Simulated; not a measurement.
Born–Oppenheimer molecular dynamics of C₂H₈FGeO (13 atoms, charge 0, multiplicity 2). It starts at the highest image of a converged band. Of that band: A vibrational analysis at the climbing image gives 2 clearly imaginary modes (305i, 51i cm⁻¹): a point of higher order. A lower path may pass nearby, or the ends, which weren't checked, may share the extra mode.

All numbers below come from an electronic-structure code, UKS PBE/def2-SVP.

```yaml
ensemble: NVE (velocity Verlet)
time_step: 0.5 fs
steps_asked: 200
starting_velocities_drawn_for: 100 K
seed: 5238
```

Frames 5 fs apart, positions in Å, forces in eV/Å.

Velocities at 25 fs (Å/ps):

```
Ge 0.90 -0.38 -0.99
H -8.13 2.11 0.60
O -4.25 -0.01 2.15
H -1.30 4.07 0.91
C 1.52 -0.86 -0.68
H 1.25 -9.18 2.38
H -1.37 6.46 2.91
H -4.00 13.25 12.49
C -1.16 0.69 -2.38
H -2.33 1.45 -3.91
H 5.37 -15.81 2.25
H 6.89 9.49 7.58
F 0.09 0.95 2.58
```

```xyz
13
Properties=species:S:1:pos:R:3:forces:R:3 time_fs=25 energy_less_start_eV=0.046 T=68
Ge -0.062 -0.030 -0.012 0.40 0.27 -0.69
H 0.751 -0.028 1.519 -0.09 -0.02 0.05
O 1.479 0.028 -1.058 -0.18 -0.11 0.48
H 2.117 -0.635 -0.719 -0.09 0.07 -0.18
C -0.891 1.694 -0.433 0.39 -0.19 -0.54
H -1.895 1.529 -0.867 -0.02 0.09 -0.07
H -0.990 2.232 0.511 -0.10 0.31 0.40
H -0.232 2.270 -1.135 -0.34 -0.32 0.27
C -0.970 -1.712 -0.432 -0.13 -0.26 -0.13
H -2.039 -1.672 -0.117 0.27 -0.01 -0.09
H -0.895 -1.948 -1.527 -0.03 0.20 0.46
H -0.466 -2.524 0.136 -0.12 0.02 -0.07
F -0.570 0.001 2.008 0.03 -0.05 0.12
13
Properties=species:S:1:pos:R:3:forces:R:3 time_fs=30 energy_less_start_eV=0.065 T=55
Ge -0.057 -0.031 -0.018 0.09 0.32 -0.70
H 0.700 -0.021 1.532 -0.09 -0.04 0.16
O 1.456 0.028 -1.044 0.14 0.09 0.03
H 2.112 -0.620 -0.730 0.08 -0.13 -0.08
C -0.882 1.689 -0.435 -0.51 0.07 1.05
H -1.887 1.500 -0.864 0.06 0.19 -0.08
H -1.008 2.263 0.525 -0.07 -0.40 -0.39
H -0.264 2.314 -1.080 0.30 0.04 -0.55
C -0.975 -1.711 -0.442 0.38 0.03 0.66
H -2.031 -1.668 -0.142 -0.24 -0.03 0.07
H -0.871 -2.003 -1.491 0.03 0.11 -0.47
H -0.453 -2.475 0.166 -0.16 -0.17 0.05
F -0.569 0.005 2.022 0.00 -0.07 0.24
13
Properties=species:S:1:pos:R:3:forces:R:3 time_fs=35 energy_less_start_eV=0.036 T=75
Ge -0.051 -0.032 -0.026 -0.17 0.20 -0.53
H 0.625 -0.024 1.583 -0.21 -0.04 0.21
O 1.437 0.028 -1.031 0.78 0.06 -0.41
H 2.113 -0.624 -0.765 -0.09 -0.04 -0.07
C -0.880 1.686 -0.424 0.03 0.19 -0.73
H -1.872 1.509 -0.882 -0.05 0.04 -0.09
H -1.044 2.236 0.500 -0.07 0.24 0.59
H -0.263 2.331 -1.105 -0.17 -0.51 0.24
C -0.975 -1.711 -0.443 -0.02 -0.18 0.11
H -2.051 -1.671 -0.162 0.18 0.01 -0.10
H -0.846 -2.021 -1.511 -0.06 0.26 0.35
H -0.479 -2.462 0.204 -0.13 -0.18 -0.06
F -0.569 0.009 2.039 -0.01 -0.06 0.49
13
Properties=species:S:1:pos:R:3:forces:R:3 time_fs=40 energy_less_start_eV=-0.056 T=140
Ge -0.047 -0.031 -0.036 -0.20 -0.05 -0.48
H 0.497 -0.036 1.684 -0.34 0.00 0.31
O 1.429 0.030 -1.023 1.10 0.21 -0.91
H 2.100 -0.643 -0.813 -0.09 -0.09 0.01
C -0.882 1.686 -0.419 -0.97 -0.03 0.52
H -1.863 1.530 -0.917 0.00 -0.06 0.07
H -1.086 2.228 0.546 0.26 -0.19 -0.56
H -0.269 2.267 -1.110 0.47 0.32 -0.13
C -0.974 -1.713 -0.439 -0.03 -0.08 0.60
H -2.051 -1.670 -0.198 -0.14 0.11 -0.04
H -0.828 -1.990 -1.492 0.06 -0.06 -0.27
H -0.534 -2.487 0.225 -0.01 -0.04 -0.19
F -0.568 0.012 2.063 -0.10 -0.03 1.07
13
Properties=species:S:1:pos:R:3:forces:R:3 time_fs=45 energy_less_start_eV=-0.142 T=201
Ge -0.042 -0.031 -0.048 0.14 -0.21 -0.50
H 0.342 -0.051 1.849 1.91 -0.12 -0.16
O 1.437 0.035 -1.029 1.02 0.31 -1.17
H 2.067 -0.684 -0.857 -0.04 -0.13 0.05
C -0.897 1.686 -0.412 0.14 -0.27 -1.22
H -1.859 1.542 -0.940 -0.11 0.01 0.01
H -1.081 2.207 0.523 0.01 0.44 0.47
H -0.208 2.238 -1.106 -0.28 -0.07 0.50
C -0.975 -1.718 -0.427 -0.42 -0.02 -0.40
H -2.068 -1.646 -0.247 0.04 0.07 -0.02
H -0.803 -1.964 -1.501 -0.04 -0.05 0.22
H -0.589 -2.530 0.211 0.13 -0.09 0.01
F -0.572 0.014 2.101 -2.51 0.14 2.22
13
Properties=species:S:1:pos:R:3:forces:R:3 time_fs=50 energy_less_start_eV=-0.287 T=302
Ge -0.038 -0.032 -0.061 0.26 -0.22 0.51
H 0.432 -0.080 2.006 -1.43 0.16 -0.14
O 1.460 0.044 -1.052 0.66 -0.04 -0.71
H 2.016 -0.746 -0.893 -0.12 0.14 -0.05
C -0.914 1.682 -0.420 -0.16 -0.03 0.53
H -1.875 1.556 -0.958 0.03 0.11 0.02
H -1.064 2.243 0.542 -0.03 -0.37 -0.49
H -0.178 2.219 -1.028 0.11 0.34 -0.35
C -0.983 -1.723 -0.420 -0.19 -0.13 -0.30
H -2.081 -1.607 -0.298 0.08 -0.03 0.11
H -0.783 -1.954 -1.485 -0.03 -0.10 -0.09
H -0.623 -2.581 0.191 -0.06 0.29 -0.01
F -0.596 0.018 2.163 0.88 -0.13 0.97
13
Properties=species:S:1:pos:R:3:forces:R:3 time_fs=55 energy_less_start_eV=-0.416 T=392
Ge -0.032 -0.033 -0.073 0.64 -0.12 0.15
H 0.312 -0.081 2.129 1.06 -0.08 -0.28
O 1.492 0.054 -1.085 -0.15 0.02 -0.35
H 1.952 -0.792 -0.937 0.18 -0.06 -0.07
C -0.930 1.677 -0.425 0.69 0.05 -0.66
H -1.886 1.593 -0.975 0.03 0.06 -0.06
H -1.061 2.230 0.506 -0.28 0.08 0.54
H -0.157 2.252 -0.998 -0.45 -0.17 -0.10
C -0.996 -1.729 -0.420 -0.01 0.32 -0.76
H -2.083 -1.572 -0.325 -0.15 -0.07 0.13
H -0.773 -1.966 -1.481 -0.09 -0.09 -0.08
H -0.661 -2.584 0.181 0.06 -0.06 0.33
F -0.616 0.020 2.239 -1.51 0.11 1.21
13
Properties=species:S:1:pos:R:3:forces:R:3 time_fs=60 energy_less_start_eV=-0.500 T=451
Ge -0.024 -0.035 -0.085 0.76 -0.01 -0.04
H 0.337 -0.091 2.186 -1.55 0.23 -0.09
O 1.523 0.062 -1.123 -0.60 -0.42 0.19
H 1.917 -0.830 -1.002 0.13 0.26 -0.16
C -0.936 1.674 -0.437 -0.08 0.31 0.40
H -1.890 1.639 -1.002 0.03 -0.21 0.03
H -1.111 2.203 0.536 0.01 -0.32 -0.37
H -0.208 2.270 -1.008 0.15 0.17 -0.19
C -1.008 -1.731 -0.434 -0.06 -0.03 -0.30
H -2.104 -1.554 -0.324 0.22 -0.07 0.01
H -0.784 -1.998 -1.493 -0.13 -0.07 0.14
H -0.693 -2.574 0.227 -0.07 0.35 -0.14
F -0.649 0.024 2.330 1.20 -0.19 0.50
13
Properties=species:S:1:pos:R:3:forces:R:3 time_fs=65 energy_less_start_eV=-0.597 T=519
Ge -0.014 -0.036 -0.096 0.87 0.04 -0.61
H 0.217 -0.072 2.207 1.20 -0.09 -0.44
O 1.544 0.066 -1.160 -1.05 -0.10 0.41
H 1.921 -0.832 -1.099 0.22 -0.07 -0.08
C -0.942 1.676 -0.447 0.11 0.08 -0.56
H -1.888 1.636 -1.024 -0.02 -0.37 0.04
H -1.166 2.132 0.527 0.05 0.23 0.21
H -0.248 2.312 -1.045 -0.01 -0.06 0.33
C -1.022 -1.731 -0.454 0.12 0.46 -0.01
H -2.098 -1.548 -0.318 -0.27 0.12 -0.04
H -0.822 -2.051 -1.488 0.02 -0.14 -0.19
H -0.730 -2.511 0.261 0.19 -0.23 0.11
F -0.679 0.026 2.428 -1.44 0.12 0.83
13
Properties=species:S:1:pos:R:3:forces:R:3 time_fs=70 energy_less_start_eV=-0.642 T=551
Ge -0.001 -0.038 -0.110 0.83 0.04 -0.83
H 0.208 -0.054 2.139 -1.71 0.19 0.48
O 1.551 0.066 -1.190 -0.94 -0.28 0.53
H 1.964 -0.824 -1.217 -0.08 0.20 0.03
C -0.946 1.679 -0.463 -0.13 -0.23 0.27
H -1.888 1.552 -1.036 0.07 -0.18 0.00
H -1.208 2.094 0.537 0.11 0.07 -0.25
H -0.277 2.353 -1.025 0.12 0.08 0.09
C -1.034 -1.724 -0.473 -0.09 -0.01 0.20
H -2.123 -1.521 -0.323 0.29 0.02 -0.11
H -0.861 -2.127 -1.503 0.01 0.17 0.32
H -0.735 -2.475 0.298 -0.05 0.09 -0.33
F -0.719 0.029 2.536 1.56 -0.16 -0.43
13
Properties=species:S:1:pos:R:3:forces:R:3 time_fs=75 energy_less_start_eV=-0.707 T=596
Ge 0.015 -0.040 -0.126 0.77 -0.02 -0.93
H 0.023 -0.014 2.122 0.99 -0.04 -0.62
O 1.543 0.064 -1.212 -0.85 0.14 0.43
H 1.999 -0.790 -1.329 -0.11 -0.10 0.13
C -0.952 1.677 -0.476 0.18 -0.42 0.28
H -1.871 1.430 -1.048 0.12 0.21 -0.08
H -1.232 2.082 0.515 -0.11 0.01 0.00
H -0.286 2.405 -0.981 -0.11 -0.16 -0.14
C -1.047 -1.716 -0.490 0.31 0.39 0.34
H -2.112 -1.484 -0.348 -0.27 0.07 0.03
H -0.893 -2.175 -1.476 0.15 0.08 -0.35
H -0.743 -2.438 0.283 -0.03 -0.24 0.15
F -0.750 0.031 2.642 -1.03 0.06 0.77
13
Properties=species:S:1:pos:R:3:forces:R:3 time_fs=80 energy_less_start_eV=-0.665 T=568
Ge 0.033 -0.041 -0.145 0.31 -0.05 -0.55
H -0.086 0.030 2.023 -1.05 -0.02 1.29
O 1.523 0.064 -1.228 -0.44 0.18 0.23
H 2.003 -0.767 -1.409 -0.20 -0.08 0.20
C -0.955 1.667 -0.483 0.32 -0.40 0.31
H -1.831 1.352 -1.080 -0.06 0.31 -0.16
H -1.280 2.074 0.492 -0.14 -0.09 0.05
H -0.313 2.427 -0.971 -0.07 -0.20 -0.21
C -1.055 -1.702 -0.500 0.11 -0.05 0.10
H -2.131 -1.436 -0.370 0.24 -0.10 -0.02
H -0.897 -2.191 -1.494 0.03 0.38 0.19
H -0.766 -2.438 0.283 -0.19 0.08 -0.10
F -0.786 0.033 2.754 1.14 0.02 -1.33
```

Of the whole run (100 fs, mean temperature of the second half 500 K): The conserved energy stayed within 0.12 meV per atom of its start (net change 0.052 meV per atom), so the integration is sound. The kinetic energy rose, since the run started high on the potential surface and went downhill. It ends in pieces (C2H7GeO + FH), so much of that is their flight and rotation, not heat. A run of 0.1 ps of so small a system gives no equilibrium averages.

The run took 3.1 min on 4 threads of AMD EPYC 9R45 96-Core Processor (Zen 5), on a shared host, peak memory 0.25 GiB.
